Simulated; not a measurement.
The curium ion Cm87+, 9 electrons, occupied as [He] 2s2 2p5.

Method: Dirac Kohn-Sham, PBE, spin-unpolarised, spherical densities, point nucleus; open shells are shared between the two j in proportion to 2j + 1; computed with a radial shooting solver on a logarithmic mesh with Libxc functionals.

Energy parts (hartree):
| part | energy |
|---|---|
| total | -19038.9458 |
| kinetic | 25812.8094 |
| electron-nucleus | -45638.5112 |
| Hartree | 968.9470 |
| exchange-correlation | -182.1910 |

Orbitals (lengths in bohr, moments of r in powers of bohr; r(max) is where P^2 peaks):
orbital,occ.,eigenvalue (hartree),r(max)
1s1/2,2,-5095.798,0.007478
2s1/2,2,-1236.653,0.04493
2p1/2,1.66667,-1212.872,0.03158
2p3/2,3.33333,-1030.746,0.04081
3s1/2,0,-511.9903,0.1212
3p1/2,0,-504.0688,0.1109
3p3/2,0,-452.3327,0.1267

The highest occupied level is 2p3/2 at -28048 eV. For comparison, the ionisation energy in NIST's Atomic Spectra Database is 28180 eV (theoretical). In exact Kohn-Sham theory the highest level is minus the ionisation energy, but local and semilocal functionals leave it too shallow, through self-interaction and a potential that decays too fast; potentials with the right tail come closer.

Beside tabulated values, note that spin-unpolarised runs miss the spin-polarisation part of the exchange energy of open shells.

The calculation behind this needed 0.03 s on one thread (processor not recorded).
